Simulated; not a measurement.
Born–Oppenheimer molecular dynamics of CH$_{5}$BOSi (9 atoms, charge 0, multiplicity 1). It starts at the highest image of a converged band. Of that band: Neighbouring images differ by up to 1.3 eV, so the band resolves the path poorly. A vibrational analysis at the climbing image gives one clearly imaginary mode, 1557i cm⁻¹: a first-order saddle point.

All numbers below come from RKS PBE0/def2-SVP.

| Property | Result |
| --- | --- |
| ensemble | NVE (velocity Verlet) |
| time step | 0.5 fs |
| steps asked | 200 |
| starting velocities drawn for | 300 K |
| seed | 8792 |

First frame:

```xyz
9
Properties=species:S:1:pos:R:3
B -0.132 1.116 -0.867
C 0.551 -0.209 -1.067
Si 0.647 -1.244 0.325
O -0.184 -0.588 1.783
H -0.273 1.909 -1.774
H -0.592 1.444 0.217
H 0.988 -0.524 -2.020
H -0.019 -1.878 1.687
H -0.985 -0.027 1.718
```

Q: What does the run give?

A: The run went to its last step.

* steps done: 200
* time covered: 100 fs
* mean temperature over the second half: 1888 K
* spread of the potential energy over the second half: 69.9 meV per atom
* mean potential energy of the second half above the start: -159.7 meV per atom

The conserved energy stayed within 0.57 meV per atom of its start (net change 0.0051 meV per atom), so the integration is sound. The kinetic energy rose, since the run started high on the potential surface and went downhill. A run of 0.1 ps of so small a system gives no equilibrium averages. The orbitals stay closed-shell, which can raise the energy where a bond breaks towards radicals; this wasn't checked here.

Q: What happens to the structure?

A: Between its relaxed ends the band would form O4–H8 and break Si3–H8. These pairs go: O4–H8 1.30 → 2.30 Å, Si3–H8 1.64 → 1.75 Å. In the last frame they stand as before the step (other bonds may differ from the relaxed reactants and products). These pairs come and go: their bonding changes 6 times, last at 72 of 100 fs, so the outcome isn't settled. It ends as one piece, CH5BOSi. Pairs count as bonded within 1.25 times the sum of covalent radii (0.12 Å more for H–H). Another seed would give other details.

Q: How do temperature and energy run in time?

A: 
```
time (fs)  T (K)  potential energy less start (eV)  conserved less start (meV/atom)
        0    300                             0.000                             0.00
        5    220                             0.072                             0.03
       10    178                             0.111                             0.06
       15    237                             0.058                             0.06
       20    812                            -0.462                             0.22
       25   2660                            -2.138                            -0.22
       30   2177                            -1.698                             0.04
       35   1493                            -1.079                             0.01
       40   1173                            -0.794                            -0.37
       45   1723                            -1.292                            -0.51
       50   1449                            -1.039                             0.09
       55   2489                            -1.982                            -0.12
       60   1898                            -1.443                             0.32
       65   1024                            -0.654                             0.13
       70   1022                            -0.652                             0.20
       75   2673                            -2.150                            -0.30
       80   2380                            -1.884                            -0.20
       85   1019                            -0.650                             0.08
       90   1448                            -1.038                             0.05
       95   2825                            -2.286                            -0.12
      100   2230                            -1.746                             0.01
```

The run took 5.5 min on 2 threads of Intel(R) Xeon(R) Platinum 8488C (Sapphire Rapids) (shared host), peak memory 0.17 GiB.
